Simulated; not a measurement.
Consider the substitution at a C–C bond: `N#CC[SeH]` + `OC(O)O` → `N#COC(O)O` + `C[SeH]`.

Isolated molecules relaxed with PBE0-D4/def2-TZVP; ΔE leaves out vibrations. CCSD(T)/CBS is the MP2 limit (def2-TZVPP, def2-QZVPP) plus CCSD(T) − MP2 in def2-TZVPP, frozen cores. Functionals use def2-TZVPP. For Se outer-core shells are correlated without core-valence functions, which leaves a few kJ/mol of doubt a bond. Scalar relativity is left out up to krypton. One conformer a species, not always the lowest.

| level | ΔE (kJ/mol) | difference from CCSD(T)/CBS |
| --- | --- | --- |
| PBE-D4 | 46.3 | -20.6 |
| revPBE-D4 | 46.2 | -20.7 |
| r2SCAN-D4 | 45.5 | -21.4 |
| LC-ωPBE | 57.6 | -9.3 |
| MP2/def2-SVP | 57.3 | -9.6 |
| CCSD(T)/def2-SVP | 55.7 | -11.2 |
| SCS-MP2/def2-TZVPP | 67.0 | 0.1 |
| MP2/def2-QZVPP | 68.8 | 1.9 |
| MP2/CBS(def2) | 70.3 | 3.4 |
| CCSD/CBS(def2) | 70.3 | 3.4 |
| CCSD(T)/CBS | 66.9 | 0 |

(1) What do rigid-rotor, harmonic-oscillator terms from PBE0-D4/def2-TZVP frequencies (298.15 K, 1 bar) make of the CCSD(T)/CBS value? (An estimate is asked.)

Largest T1 diagnostic among the species: 0.014.

Answers

(1) Computed: ΔZPE = -1.9 kJ/mol, ΔH = +64.9 kJ/mol, ΔS = -5 J/(mol·K), ΔG = +66.4 kJ/mol.

At CCSD(T), def2-SVP lies −11.2 kJ/mol from the extrapolated value and def2-TZVPP −3.6 kJ/mol. From PBE to PBE0 (25 % exact exchange), in def2-TZVPP and without D4, ΔE moves by +6.7 kJ/mol. Leaving LDA and LC-ωPBE aside and taking each functional with its dispersion term where it has one, the values, not all of them listed here, spread over 14.2 kJ/mol, from r2SCAN-D4 to BHLYP-D4.

CCSD(T)/CBS has its own doubt, a few kJ/mol and more with outer-core shells, so smaller differences from it don't rank the levels.

Wall-clock times of runs on species here (6 to 9 atoms): revPBE-D4/def2-TZVPP single point (4 runs), 1.1 to 2 s each; LC-wPBE/def2-TZVPP single point (3 runs), 1.6 to 2.5 s each; BHLYP-D4/def2-TZVPP single point (4 runs), 1.6 to 2.8 s each; r2SCAN-D4/def2-TZVPP single point (4 runs), 2.4 to 4.6 s each; PBE0-D4/def2-TZVP relaxation (4 runs), 9.5 to 20 s each; PBE0-D4/def2-TZVP vibrational analysis (4 runs), 43 to 93 s each. They ran on 2 to 4 threads of Arm Neoverse V2 (where recorded). Some hosts were shared, and the program was a development build.
